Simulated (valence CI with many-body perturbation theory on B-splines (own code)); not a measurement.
# Forbidden lines of Fl⁹⁺

Computed by configuration interaction combined with many-body perturbation theory (CI+MBPT): five valence electrons over a frozen Dirac-Fock core [Rn] 5f14, radial functions for each j: 7 s, 7 p, 8 d, 6 f, 4 g, 1 h, with the one-electron correlation potential Σ1, the two-electron term Σ2, the three-electron term Σ3, Breit, model QED; selected CI, second order for the rest, scaled by the run's own slope (own B-spline code, finite nucleus).

No measured levels were compared; by estimate terms of the open shell hold to 2 to 4 % of their energy, and close levels can change places. Core correlation moves these levels by up to 16000 cm⁻¹, and in measured spectra 5 to 20 % of such shifts remained as error; rates that hang on mixing are uncertain with them. Among the levels kept, up to 850 cm⁻¹ of a level comes from second order outside the variational space, and about a tenth of that is noise between levels of different J, which matters for small intervals. Only levels of the ground parity were solved; by the run's estimate the other parity begins above the list, which can be wrong where configurations are misplaced. The start configuration was taken from a lighter ion of the sequence.

Lines 1 to 50 of 120 in falling wavelength, among levels below 193400 cm⁻¹, chosen from the decays that carry over 1 % of a level's rate. Wavelengths and rates use the calculated energies, so an error of 2000 cm⁻¹ moves a line at 30450 Å by 61 % and its rate by three times that or more. Electric multipoles are in the length gauge, E1 and E2 with the static RPA response of the core. Weak lines are less certain than strong ones. Lines between different terms over intervals too small for the method are left out, as are lines whose strength nearly cancels. Branching is blank where the lifetime is uncertain.

Levels are named by their leading jj configuration (3d3/2^4 stands for four electrons in 3d with j = 3/2), which in mixed levels can hold well under half, so a name can repeat and another be missing. Letters in brackets count levels of one name in rising energy.

| λ vac (Å) | Upper | Lower | Type | A (s⁻¹) | Branch % |
| --- | --- | --- | --- | --- | --- |
| 30450 | (6d3/2^3 6d5/2^2) J=9/2 | (6d3/2^3 6d5/2^2) J=11/2 | M1 | 3.49e-01 | 5.1 |
| 27950 | (6d3/2^3 6d5/2^2) J=11/2 | (6d3/2^3 6d5/2^2) J=7/2 [a] | E2 | 2.64e-07 |  |
| 15920 | (6d3/2^3 6d5/2^2) J=7/2 [b] | (6d3/2^3 6d5/2^2) J=5/2 [b] | M1 | 1.79e+00 | 4.1 |
| 14570 | (6d3/2^3 6d5/2^2) J=9/2 | (6d3/2^3 6d5/2^2) J=7/2 [a] | M1 | 3.77e+00 | 55.4 |
| 13640 | (6d3/2^3 6d5/2^2) J=5/2 [b] | (6d3/2^3 6d5/2^2) J=3/2 [a] | M1 | 3.73e+00 | 2.6 |
| 11630 | (6d3/2^3 6d5/2^2) J=1/2 | (6d3/2^3 6d5/2^2) J=3/2 [a] | M1 | 1.72e+01 | 99.7 |
| 7910 | (6d3/2^3 6d5/2^2) J=7/2 [a] | (6d3/2^3 6d5/2^2) J=5/2 [a] | M1 | 2.17e+01 | 2.9 |
| 6856 | (6d3/2^3 6d5/2^2) J=7/2 [b] | (6d3/2^3 6d5/2^2) J=7/2 [a] | M1 | 7.28e+00 | 16.7 |
| 6163 | (6d3/2^2 6d5/2^3) J=1/2 [b] | (6d3/2^2 6d5/2^3) J=3/2 [a] | M1 | 3.96e+01 | 1.9 |
| 5999 | (6d3/2^2 6d5/2^3) J=7/2 [b] | (6d3/2^2 6d5/2^3) J=7/2 [a] | M1 | 1.36e+01 | 2.1 |
| 5878 | (6d3/2^2 6d5/2^3) J=1/2 [a] | (6d3/2^3 6d5/2^2) J=3/2 [b] | M1 | 4.87e+01 | 2.3 |
| 5822 | (6d3/2^2 6d5/2^3) J=9/2 [c] | (6d3/2^2 6d5/2^3) J=9/2 [b] | M1 | 3.51e+01 | 4.0 |
| 5672 | (6d3/2^3 6d5/2^2) J=3/2 [b] | (6d3/2^3 6d5/2^2) J=1/2 | M1 | 6.50e+00 | 1.9 |
| 5292 | (6d3/2^3 6d5/2^2) J=3/2 [b] | (6d3/2^3 6d5/2^2) J=5/2 [b] | M1 | 1.86e+01 | 5.5 |
| 4774 | (6d3/2^3 6d5/2^2) J=5/2 [b] | (6d3/2^3 6d5/2^2) J=5/2 [a] | M1 | 9.94e+01 | 70.2 |
| 4674 | (6d3/2^2 6d5/2^3) J=5/2 [b] | (6d3/2^3 6d5/2^2) J=3/2 [b] | M1 | 4.66e+01 | 2.6 |
| 4621 | (6d3/2^2 6d5/2^3) J=3/2 [c] | (6d3/2^2 6d5/2^3) J=1/2 [b] | M1 | 2.04e+01 | 1.5 |
| 3827 | (6d3/2^2 6d5/2^3) J=3/2 [c] | (6d3/2^4 7s) J=1/2 | M1 | 1.78e+01 | 1.3 |
| 3813 | (6d3/2^3 6d5/2^2) J=3/2 [b] | (6d3/2^3 6d5/2^2) J=3/2 [a] | M1 | 3.77e+01 | 11.1 |
| 3673 | (6d3/2^3 6d5/2^2) J=7/2 [b] | (6d3/2^3 6d5/2^2) J=5/2 [a] | M1 | 4.92e-01 | 1.1 |
| 3634 | (6d3/2^2 6d5/2^3) J=3/2 [c] | (6d3/2^2 6d5/2^3) J=5/2 [c] | M1 | 3.62e+01 | 2.7 |
| 3518 | (6d3/2^2 6d5/2^3) J=3/2 [b] | (6d3/2^2 6d5/2^3) J=5/2 [a] | M1 | 2.54e+01 | 2.3 |
| 3458 | (6d3/2^2 6d5/2^3) J=9/2 [a] | (6d3/2^3 6d5/2^2) J=7/2 [b] | M1 | 1.53e+02 | 13.2 |
| 3233 | (6d3/2^2 6d5/2^3) J=5/2 [c] | (6d3/2^3 6d5/2^2) J=3/2 [b] | M1 | 3.49e+02 | 14.6 |
| 3210 | (6d3/2^2 6d5/2^3) J=5/2 [a] | (6d3/2^3 6d5/2^2) J=3/2 [a] | M1 | 3.61e+01 | 1.1 |
| 3174 | (6d3/2^2 6d5/2^3) J=7/2 [a] | (6d3/2^3 6d5/2^2) J=5/2 [b] | M1 | 2.77e+02 | 16.2 |
| 3113 | (6d3/2^2 6d5/2^3) J=5/2 [a] | (6d3/2^3 6d5/2^2) J=7/2 [a] | M1 | 2.15e+02 | 6.4 |
| 3104 | (6d3/2^3 6d5/2^2) J=5/2 [a] | (6d3/2^4 6d5/2) J=5/2 | M1 | 1.27e+03 | 100.0 |
| 3035 | (6d3/2^2 6d5/2^3) J=7/2 [a] | (6d3/2^3 6d5/2^2) J=9/2 | M1 | 3.74e+02 | 21.8 |
| 2940 | (6d3/2^2 6d5/2^3) J=5/2 [b] | (6d3/2^3 6d5/2^2) J=7/2 [b] | M1 | 1.81e+02 | 10.2 |
| 2887 | (6d3/2^2 6d5/2^3) J=1/2 [a] | (6d3/2^3 6d5/2^2) J=1/2 | M1 | 7.35e+02 | 35.2 |
| 2787 | (6d3/2^2 6d5/2^3) J=11/2 | (6d3/2^3 6d5/2^2) J=9/2 | M1 | 1.81e+02 | 15.0 |
| 2747 | (6d3/2 6d5/2^4) J=5/2 [a] | (6d3/2^2 6d5/2^3) J=3/2 [a] | M1 | 2.26e+02 | 4.6 |
| 2716 | (6d3/2^2 6d5/2^3) J=1/2 [b] | (6d3/2^3 6d5/2^2) J=3/2 [b] | M1 | 2.35e+01 | 1.1 |
| 2617 | (6d3/2^2 6d5/2^3) J=3/2 [a] | (6d3/2^3 6d5/2^2) J=1/2 | M1 | 1.32e+02 | 3.8 |
| 2554 | (6d3/2^2 6d5/2^3) J=11/2 | (6d3/2^3 6d5/2^2) J=11/2 | M1 | 1.02e+03 | 84.9 |
| 2533 | (6d3/2^2 6d5/2^3) J=3/2 [a] | (6d3/2^3 6d5/2^2) J=5/2 [b] | M1 | 5.64e+02 | 16.2 |
| 2512 | (6d3/2^2 6d5/2^3) J=7/2 [a] | (6d3/2^3 6d5/2^2) J=7/2 [a] | M1 | 6.15e+02 | 35.9 |
| 2510 | (6d3/2^3 6d5/2^2) J=3/2 [b] | (6d3/2^3 6d5/2^2) J=5/2 [a] | M1 | 3.73e+01 | 11.0 |
| 2505 | (6d3/2^2 6d5/2^3) J=9/2 [a] | (6d3/2^3 6d5/2^2) J=11/2 | M1 | 3.83e+02 | 33.2 |
| 2482 | (6d3/2^2 6d5/2^3) J=5/2 [b] | (6d3/2^3 6d5/2^2) J=5/2 [b] | M1 | 7.14e+02 | 40.1 |
| 2413 | (6d3/2^2 6d5/2^3) J=3/2 [c] | (6d3/2^2 6d5/2^3) J=1/2 [a] | M1 | 1.43e+01 | 1.1 |
| 2405 | (6d3/2^2 6d5/2^3) J=5/2 [d] | (6d3/2^2 6d5/2^3) J=5/2 [b] | M1 | 1.21e+02 | 3.7 |
| 2387 | (6d3/2^2 6d5/2^3) J=7/2 [b] | (6d3/2^3 6d5/2^2) J=7/2 [b] | M1 | 1.41e+02 | 21.6 |
| 2377 | (6d3/2^2 6d5/2^3) J=9/2 [b] | (6d3/2^3 6d5/2^2) J=7/2 [b] | M1 | 1.93e+02 | 7.6 |
| 2359 | (6d3/2^2 6d5/2^3) J=5/2 [d] | (6d3/2^2 6d5/2^3) J=3/2 [a] | M1 | 1.49e+02 | 4.6 |
| 2313 | (6d3/2^2 6d5/2^3) J=1/2 [a] | (6d3/2^3 6d5/2^2) J=3/2 [a] | M1 | 1.30e+03 | 62.4 |
| 2299 | (6d3/2^2 6d5/2^3) J=9/2 [a] | (6d3/2^3 6d5/2^2) J=7/2 [a] | M1 | 5.96e+02 | 51.6 |
| 2296 | (6d3/2^2 6d5/2^3) J=5/2 [c] | (6d3/2^3 6d5/2^2) J=7/2 [b] | M1 | 6.01e+02 | 25.2 |
| 2253 | (6d3/2 6d5/2^4) J=5/2 [a] | (6d3/2^2 6d5/2^3) J=7/2 [a] | M1 | 9.65e+02 | 19.4 |

Time and hardware: the calculation behind this took 11 min on one thread of Intel Xeon at 2.3 GHz. The host was shared, so the time is rough.
